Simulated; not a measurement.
Consider the redistribution: `[SiH3][O][AlH][SiH3]` + `OB(Cl)CF` → `F[CH2][AlH][O][SiH3]` + `OB([SiH3])Cl`.

Gas-phase electronic energies from the program, PBE0-D4/def2-TZVP geometries. CCSD(T)/CBS adds triple-zeta CCSD(T) − MP2 to the extrapolated MP2 energy (def2 sets, frozen cores). DFT in def2-TZVPP. One conformer a species, not always the lowest.

```json
{"level": "PBE-D4", "ΔE (kJ/mol)": "32.1"}
{"level": "B2PLYP", "ΔE (kJ/mol)": "28.4"}
{"level": "PBE", "ΔE (kJ/mol)": "32.5"}
{"level": "r2SCAN", "ΔE (kJ/mol)": "32.1"}
{"level": "SCS-MP2/def2-TZVPP", "ΔE (kJ/mol)": "28.4"}
{"level": "HF/def2-QZVPP", "ΔE (kJ/mol)": "35.4"}
{"level": "MP2/def2-QZVPP", "ΔE (kJ/mol)": "26.9"}
{"level": "SCS-MP2/def2-QZVPP", "ΔE (kJ/mol)": "26.5"}
```

Task: What does CCSD(T)/CBS give? (An estimate is asked.)

Result: the program gave: +29.0 kJ/mol. The listed levels differ from it by 3.1, -0.6, 3.5, 3.1, -0.6, 6.4, -2.1, -2.5 kJ/mol.

Largest T1 diagnostic among the species: 0.013.

From PBE to PBE0 (25 % exact exchange), in def2-TZVPP and without D4, ΔE moves by +3.8 kJ/mol. In def2-TZVPP, CCSD(T) changes the Hartree–Fock value by −3.6 kJ/mol (the triples alone add −1.2 kJ/mol) and MP2 changes it by −6.9 kJ/mol.

CCSD(T)/CBS has its own doubt, a few kJ/mol and more with outer-core shells, so smaller differences from it don't rank the levels.

Wall times of runs on species here (8 to 11 atoms): PBE-D4/def2-TZVPP single point (4 runs), 1.9 to 2.9 s each on 2 to 4 threads; PBE0-D4/def2-TZVP vibrational analysis (2 runs), 1.8 to 2 min each on 2 threads. They ran on Arm Neoverse V1 or Arm Neoverse V2. The hosts were shared, so the times are rough. The program was a development build.
